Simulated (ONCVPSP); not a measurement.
## Building the ONCV potential for Pu (PBE, scalar-relativistic).

ONCVPSP 4.0.1 was run on this input:

```
# ATOM AND REFERENCE CONFIGURATION
# atsym  z   nc   nv     iexc    psfile
  Pu 94.00   13    4        4      upf
#
#   n    l    f
    1    0    2.00
    2    0    2.00
    2    1    6.00
    3    0    2.00
    3    1    6.00
    3    2   10.00
    4    0    2.00
    4    1    6.00
    4    2   10.00
    4    3   14.00
    5    0    2.00
    5    1    6.00
    5    2   10.00
    5    3    6.00
    6    0    2.00
    6    1    6.00
    7    0    2.00
#
# PSEUDOPOTENTIAL AND OPTIMIZATION
# lmax
    3
#
#   l,   rc,      ep,       ncon, nbas, qcut
    0    2.65    0.00    4    9    6.00
    1    2.40    0.00    4    7    6.20
    2    2.25    0.28    4    9    4.60
    3    1.50    0.00    3    7   10.50
#
# LOCAL POTENTIAL
# lloc, lpopt,  rc(5),   dvloc0
    4    5    1.30    0.00
#
# VANDERBILT-KLEINMAN-BYLANDER PROJECTORs
# l, nproj, debl
    0    2    2.80
    1    2    0.60
    2    2    3.70
    3    3    3.70
#
# MODEL CORE CHARGE
# icmod, fcfact, rcfact
    1    0.55    0.00
#
# LOG DERIVATIVE ANALYSIS
# epsh1, epsh2, depsh
   -3.00    5.00    0.02
#
# OUTPUT GRID
# rlmax, drl
    6.00    0.01
#
# TEST CONFIGURATIONS
# ncnf
    4
# nvcnf
#   n    l    f
    4
    5    3    6.00
    6    0    2.00
    6    1    6.00
    7    0    1.00
#
    4
    5    3    6.00
    6    0    2.00
    6    1    6.00
    7    0    0.00
#
    4
    5    3    5.00
    6    0    2.00
    6    1    6.00
    7    0    0.00
#
    5
    5    3    5.00
    6    0    2.00
    6    1    6.00
    7    0    1.00
    6    2    1.00
#
```

Command:

```bash
oncvpsp.x < Pu.dat > Pu.out
```

Resulting log (shortened: citation, most of the input echo, consistency checks and plot data are left out):

```
ONCVPSP  (Optimized Norm-Conservinng Vanderbilt PSeudopotential)
scalar-relativistic version 4.0.1

#   n    l    f        energy (Ha)
    1    0    2.00    -4.4985009E+03
    2    0    2.00    -8.4799848E+02
    2    1    6.00    -6.9838958E+02
    3    0    2.00    -2.1554321E+02
    3    1    6.00    -1.7426227E+02
    3    2   10.00    -1.3980678E+02
    4    0    2.00    -5.5572438E+01
    4    1    6.00    -4.2110240E+01
    4    2   10.00    -2.9025507E+01
    4    3   14.00    -1.5305102E+01
    5    0    2.00    -1.2397600E+01
    5    1    6.00    -8.1951349E+00
    5    2   10.00    -3.8944468E+00
    5    3    6.00    -7.2479263E-02
    6    0    2.00    -1.8012602E+00
    6    1    6.00    -8.2249646E-01
    7    0    2.00    -1.4156597E-01

Reference configufation results
  iterations    33
  all-electron total energy (Ha)   -2.95710494D+04

Begin loop to  construct optimized pseudo wave functions
and semi-local pseudopoentials for all angular momenta

Calculating optimized projector #   1

 for l=   0

    Fraction of norm inside rc  0.987517
    Optimizing pswf for qcut=   6.00 a_B^-1,  ecut=  18.02 Ha
    Residual kinetic energy error=  3.81D-09 Ha

    Energy error per electron        Cutoff
         Ha          eV             Ha
         0.01000     0.27211        6.47
         0.00100     0.02721        9.43
         0.00010     0.00272       11.68
         0.00001     0.00027       13.46

Calculating optimized projector #   2

 for l=   0

    Fraction of norm inside rc  0.129474
    Optimizing pswf for qcut=   6.00 a_B^-1,  ecut=  18.02 Ha
    Residual kinetic energy error=  1.17D-08 Ha

    Energy error per electron        Cutoff
         Ha          eV             Ha
         0.01000     0.27211        4.53
         0.00100     0.02721        8.85
         0.00010     0.00272       11.58
         0.00001     0.00027       13.67

WARNING wellstate: negative energy specified for n= 7 l=  1
WARNING scattering state with energy  0.25000000
WARNING will be used for the first projector

   Wellstate for l =  1  n =  7
     eigenvalue =   0.2500
     asymptotic potential =   0.7500
     half-point radius =  4.5552

Calculating optimized projector #   1

 for l=   1

    Fraction of norm inside rc  0.856995
    Optimizing pswf for qcut=   6.19 a_B^-1,  ecut=  19.18 Ha
    Residual kinetic energy error=  1.60D-07 Ha

    Energy error per electron        Cutoff
         Ha          eV             Ha
         0.01000     0.27211        6.87
         0.00100     0.02721       11.25
         0.00010     0.00272       13.94
         0.00001     0.00027       15.95

Calculating optimized projector #   2

 for l=   1

    Fraction of norm inside rc  0.119266
    Optimizing pswf for qcut=   6.19 a_B^-1,  ecut=  19.18 Ha
    Residual kinetic energy error=  3.71D-07 Ha

    Energy error per electron        Cutoff
         Ha          eV             Ha
         0.01000     0.27211        4.21
         0.00100     0.02721       11.15
         0.00010     0.00272       14.26
         0.00001     0.00027       16.47

WARNING wellstate: moderately localized bound state found for n= 6 l=  2
WARNING scattering state with energy  0.05000000
WARNING will be used for the first projector

   Wellstate for l =  2  n =  6
     eigenvalue =   0.0500
     asymptotic potential =   0.5500
     half-point radius =  3.7338

   Wellstate for l =  2  n =  9
     eigenvalue =   3.7500
     asymptotic potential =   4.2500
     half-point radius =  4.3121

Calculating optimized projector #   1

 for l=   2

    Fraction of norm inside rc  0.414171
    Optimizing pswf for qcut=   4.61 a_B^-1,  ecut=  10.61 Ha
    Residual kinetic energy error=  5.64D-05 Ha

    Energy error per electron        Cutoff
         Ha          eV             Ha
         0.01000     0.27211        3.74
         0.00100     0.02721        5.20
         0.00010     0.00272        9.27
         0.00001     0.00027       37.28

Calculating optimized projector #   2

 for l=   2

    Fraction of norm inside rc  0.113541
    Optimizing pswf for qcut=   4.61 a_B^-1,  ecut=  10.61 Ha
    Residual kinetic energy error=  1.32D-03 Ha

    Energy error per electron        Cutoff
         Ha          eV             Ha
         0.01000     0.27211        7.35
         0.00100     0.02721       11.17
         0.00010     0.00272       34.80
         0.00001     0.00027       72.24

   Wellstate for l =  3  n =  7
     eigenvalue =   3.6275
     asymptotic potential =   4.1275
     half-point radius =  2.9510

   Wellstate for l =  3  n =  8
     eigenvalue =   7.3275
     asymptotic potential =   7.8275
     half-point radius =  2.7648

Calculating optimized projector #   1

 for l=   3

    Fraction of norm inside rc  0.644622
    Optimizing pswf for qcut=  10.49 a_B^-1,  ecut=  55.04 Ha
    Residual kinetic energy error=  7.79D-06 Ha

    Energy error per electron        Cutoff
         Ha          eV             Ha
         0.01000     0.27211       37.33
         0.00100     0.02721       44.08
         0.00010     0.00272       49.33
         0.00001     0.00027       54.47

Calculating optimized projector #   2

 for l=   3

    Fraction of norm inside rc  0.103759
    Optimizing pswf for qcut=  10.49 a_B^-1,  ecut=  55.04 Ha
    Residual kinetic energy error=  4.04D-05 Ha

    Energy error per electron        Cutoff
         Ha          eV             Ha
         0.01000     0.27211       39.51
         0.00100     0.02721       46.91
         0.00010     0.00272       52.82
         0.00001     0.00027       88.16

Calculating optimized projector #   3

 for l=   3

    Fraction of norm inside rc  0.116509
    Optimizing pswf for qcut=  10.49 a_B^-1,  ecut=  55.04 Ha
    Residual kinetic energy error=  3.07D-04 Ha

    Energy error per electron        Cutoff
         Ha          eV             Ha
         0.01000     0.27211       44.52
         0.00100     0.02721       51.78
         0.00010     0.00272       60.41
         0.00001     0.00027      107.05

Construct Vanderbilt / Kleinmman-Bylander projectors

B matrix Hermiticity error, ll=   0
   1   2    1.5882E-04

  Orthonormal projector coefficients  1.1152E+01  1.1354E+00

B matrix Hermiticity error, ll=   1
   1   2    1.1530E-04

  Orthonormal projector coefficients  8.9725E+00  9.0244E-01

B matrix Hermiticity error, ll=   2
   1   2    2.5620E-04

  Orthonormal projector coefficients  6.8759E+00  8.0490E-01

B matrix Hermiticity error, ll=   3
   1   2   -6.5693E-04
   1   3    9.3730E-04
   2   3    4.5148E-04

  Orthonormal projector coefficients -5.4523E+00 -3.2191E+00 -8.5779E-01

Model core correction analysis
  based on d2Exc/dn_idn_j

d2excae - all-electron derivatives

   -1.395945D-02   -1.502232D-02   -1.170231D-02   -1.058207D-03
   -1.498328D-02   -2.215634D-02   -1.737441D-02   -1.035959D-03
   -1.165199D-02   -1.742761D-02   -1.909369D-02   -1.203801D-03
   -1.342607D-03   -1.261755D-03   -1.884869D-03   -7.114954D-04

d2excps - pseudofunction derivatives with no core correction

   -2.612868D-02   -2.451007D-02   -1.606885D-02   -1.756260D-03
   -2.446997D-02   -2.867548D-02   -1.830281D-02   -1.679064D-03
   -1.601832D-02   -1.835648D-02   -1.974202D-02   -1.340385D-03
   -2.043295D-03   -1.906647D-03   -2.027772D-03   -7.705434D-04

rms 2nd derivative error    5.078945E-03

Polynomial model core charge

d2excps - pseudofunction derivatives with core correction

   -1.511823D-02   -1.556574D-02   -1.297516D-02   -1.049209D-03
   -1.552685D-02   -1.754514D-02   -1.547397D-02   -8.193656D-04
   -1.292487D-02   -1.552706D-02   -1.853583D-02   -1.151348D-03
   -1.333562D-03   -1.045117D-03   -1.832432D-03   -6.948343D-04

rms 2nd derivative error    1.459278E-03

Pseudoatom total energy  -72.161443

Diagnostic tests using Vanderbilt-Kleinman-Bylander pseudopotentials
  1 or more projectors used as specified by nproj input data

   l    rcore       rmatch      e in        delta e   norm test  slope test

   0   2.6657035   2.7466401  -1.8012602   0.0000013   1.0001907   1.0001772
   0   2.6657035   2.7466401  -0.1415660   0.0000004   1.0000169   1.0000127

   1   2.4079429   2.4810532  -0.8224965  -0.0000013   1.0000892   1.0000935
   1   2.4079429   2.4810532   0.2500000   0.0000031   1.0002641   1.0002641

   2   2.2545942   2.3230486   0.0500000   0.0000029   1.0000660   1.0000660
   2   2.2545942   2.3230486   3.7500000   0.0000894   1.0003820   1.0003820

   3   1.5010864   1.5466627  -0.0724793   0.0000053   1.0001826   1.0001522
   3   1.5010864   1.5466627   3.6275207   0.0000369   1.0005391   1.0005391
   3   1.5010864   1.5466627   7.3275207   0.0001242   1.0006550   1.0006550

 Testing for bound ghosts
   n   l    E NL Schr. Eq   E Basis Diag.   E Cutoff

       0                       -3.773364     49.58  WARNING - GHOST(-)
   1   0       -1.801259       -1.801258     49.58
   2   0       -0.141566       -0.133147     49.58

   2   1       -0.822498       -0.822490     38.55

   3   2       -0.048384       -0.030922     86.96

   4   3       -0.072474       -0.066502    172.42

 Testing for highly-localized positive-energy ghosts
       l    <radius>/rc     E Basis Diag.   E Cutoff

       1        0.413737        1.379393     38.55  WARNING - GHOST(+)

       2        0.559941        5.505117     86.96  WARNING - GHOST(+)

Test configuration 0

   n   l     f        eae           eps        diff
   1   0  2.0000-4498.50086023
   2   0  2.0000 -847.99848020
   2   1  6.0000 -698.38958404
   3   0  2.0000 -215.54320970
   3   1  6.0000 -174.26227361
   3   2 10.0000 -139.80677946
   4   0  2.0000  -55.57243803
   4   1  6.0000  -42.11024041
   4   2 10.0000  -29.02550677
   4   3 14.0000  -15.30510162
   5   0  2.0000  -12.39759996
   5   1  6.0000   -8.19513492
   5   2 10.0000   -3.89444682
   5   3  6.0000   -0.07247926   -0.07247395    5.31D-06
   6   0  2.0000   -1.80126021   -1.80125892    1.29D-06
   6   1  6.0000   -0.82249646   -0.82249776   -1.30D-06
   7   0  2.0000   -0.14156597   -0.14156553    4.41D-07

    Total energies and differences
      AE_ref= -2.95710494D+04  AE_tst= -2.95710494D+04  dif=  0.00D+00
      PS_ref= -7.21614434D+01  PS_tst= -7.21614434D+01  dif=  3.41D-13
      PSP excitation error= -3.41D-13

Test configuration 1

   n   l     f        eae           eps        diff
   1   0  2.0000-4498.72665127
   2   0  2.0000 -848.22317942
   2   1  6.0000 -698.61432638
   3   0  2.0000 -215.76691141
   3   1  6.0000 -174.48597504
   3   2 10.0000 -140.03051550
   4   0  2.0000  -55.79629313
   4   1  6.0000  -42.33411822
   4   2 10.0000  -29.24937385
   4   3 14.0000  -15.52886359
   5   0  2.0000  -12.62154630
   5   1  6.0000   -8.41932795
   5   2 10.0000   -4.11916589
   5   3  6.0000   -0.29809172   -0.29825345   -1.62D-04
   6   0  2.0000   -2.02932228   -2.02897994    3.42D-04
   6   1  6.0000   -1.05081741   -1.05064005    1.77D-04
   7   0  1.0000   -0.32805186   -0.32803149    2.04D-05

    Total energies and differences
      AE_ref= -2.95710494D+04  AE_tst= -2.95708168D+04  dif=  2.33D-01
      PS_ref= -7.21614434D+01  PS_tst= -7.19287058D+01  dif=  2.33D-01
      PSP excitation error= -1.51D-04

Test configuration 2

   n   l     f        eae           eps        diff
   1   0  2.0000-4498.98992567
   2   0  2.0000 -848.48494172
   2   1  6.0000 -698.87613484
   3   0  2.0000 -216.02736549
   3   1  6.0000 -174.74642569
   3   2 10.0000 -140.29101199
   4   0  2.0000  -56.05690746
   4   1  6.0000  -42.59475092
   4   2 10.0000  -29.50998567
   4   3 14.0000  -15.78934071
   5   0  2.0000  -12.88213240
   5   1  6.0000   -8.68016265
   5   2 10.0000   -4.38052676
   5   3  6.0000   -0.55909004   -0.55961851   -5.28D-04
   6   0  2.0000   -2.29366291   -2.29310488    5.58D-04
   6   1  6.0000   -1.31333919   -1.31288085    4.58D-04

    Total energies and differences
      AE_ref= -2.95710494D+04  AE_tst= -2.95703861D+04  dif=  6.63D-01
      PS_ref= -7.21614434D+01  PS_tst= -7.14979974D+01  dif=  6.63D-01
      PSP excitation error= -1.62D-04

Test configuration 3

psatom: WARNING lschvkbb convergence error n,l,iter=   4   3   3
ea(ii),et,emin,emax -7.247395E-02 -7.972135E-02 -7.972135E-02 -7.972135E-02
run_config: WARNING for fully non-local PS atom, stg. 1
 WARNING no output for configuration 4

Test configuration 4

psatom: WARNING lschvkbb convergence error n,l,iter=   4   3   3
ea(ii),et,emin,emax -7.247395E-02 -7.972135E-02 -7.972135E-02 -7.972135E-02
run_config: WARNING for fully non-local PS atom, stg. 1
 WARNING no output for configuration 5
```

Note: ghosts flagged at negative energy: s at -102.7 eV; GHOST(+) flagged for p at 37.5 eV, d at 149.8 eV. A true bound ghost makes a file unfit for plane-wave use.

The run took about 4.3 s on one core of a shared server CPU.
